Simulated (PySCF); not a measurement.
One ligand changed at a time: L-Cu-X. Isolated molecules, 0 K electronic values unless said otherwise. One relaxed conformer stands for each flexible species; it need not be the lowest. Multiplicities are imposed; where one is given, others were not computed.

Computed with PBE-D3(BJ)/def2-TZVP // TPSS-D3(BJ)/def2-SVP in PySCF. 

| species | LUMO (eV) | coordination number | mean distance from the central atom to its bonded neighbours (Å) | HOMO–LUMO gap (eV) |
|---|---|---|---|---|
| L = CO, X = CN | -4.11 | 2 | ? | 3.13 |
| L = NH3, X = F | -1.59 | ? | 1.830 | ? |
| L = NH3, X = Cl ([Cu(NH3)(Cl)]) | -1.69 | ? | 2.014 | ? |
| L = NH3, X = CH3 ([Cu(NH3)(CH3)]) | -1.19 | 2 | 1.939 | 3.20 |
| L = NH3, X = H ([Cu(NH3)(H)]) | -1.18 | 2 | 1.733 | 3.40 |
| L = NH3, X = CN ([Cu(NH3)(CN)]) | -1.87 | 2 | 1.893 | ? |

Q: Some entries are withheld; supply them.

A: 
- L = CO, X = CN, mean distance from the central atom to its bonded neighbours (Å): 1.842
- L = NH3, X = F, coordination number: 2
- L = NH3, X = F, HOMO–LUMO gap (eV): 3.28
- L = NH3, X = Cl ([Cu(NH3)(Cl)]), coordination number: 2
- L = NH3, X = Cl ([Cu(NH3)(Cl)]), HOMO–LUMO gap (eV): 3.35
- L = NH3, X = CN ([Cu(NH3)(CN)]), HOMO–LUMO gap (eV): 3.92
